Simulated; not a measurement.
Results of a calculation; reference values are marked as such.
Effect of the nuclear size on neutral flerovium, [Rn] 5f14 6d10 7s2 7p2. Code: a radial shooting solver on a logarithmic mesh with Libxc functionals. Model: Dirac Kohn-Sham, relativistic LDA (MacDonald-Vosko exchange, VWN5 correlation), spin-unpolarised, spherical densities, finite nucleus; open shells fill j = l - 1/2 first; Fermi nuclear charge, rms radius 6.1 fm. The rms radius is varied about that value; shifts are against it.

rms radius (fm),total energy shift (eV),density at nucleus (e/bohr^3),1s1/2 shift (meV),2s1/2 shift (meV),5p1/2 shift (meV),6s1/2 shift (meV),6p1/2 shift (meV),7s1/2 shift (meV),7p1/2 shift (meV)
5.2552,-851,4.736e+07,-297000,-64900,-254,-340,-46.1,-39.2,1.15
5.713,-392,4.367e+07,-137000,-29900,-117,-156,-21.3,-18.0,0.527
6.1036,0,4.095e+07,0.000,0.000,0.000,0.000,0.000,0.000,0.000
6.7018,602,3.739e+07,211000,45900,181,240,32.9,27.6,-0.802
7.3731,1280,3.407e+07,448000,97400,386,509,70.3,58.6,-1.70

Slopes of the eigenvalues against <r^2> in GHz/fm^2, as finite differences over the two radii next to the reference (eigenvalue slopes, not the field-shift constants of lines): 1s1/2 6850000, 2s1/2 1490000, 5p1/2 5880, 6s1/2 7810, 6p1/2 1070, 7s1/2 899, 7p1/2 -26.2.

Time and hardware: 5 timed runs behind this took 0.24 to 0.26 s of wall time each (median 0.25 s), on one thread (processor not recorded).
